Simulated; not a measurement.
Input:
A basis named .json is the Basis Set Exchange file of that set.

Input:
```yaml
crystal:
  periodic: [false, false, false]
  atoms:
    - {symbol: Zn, position_ang: [-0.00000000, -0.00000000, -1.70988717]}
    - {symbol: Zn, position_ang: [0.00000000, 0.00000000, 1.70988717]}
basis:
  gaussian:
    orbitals: def2-QZVPP.json
    fitting: {mean_field: def2-universal-jkfit, correlation: def2-QZVPP-RIFIT.json}
magnetization: {spin_polarized: false}
correlation: {method: mp2, electrons: outside_noble_gas}
```

### Question
Which total energy does the run end on?

### Answer
-3556.74489 Eh (RI-MP2/def2-QZVPP). The basis has 200 functions.
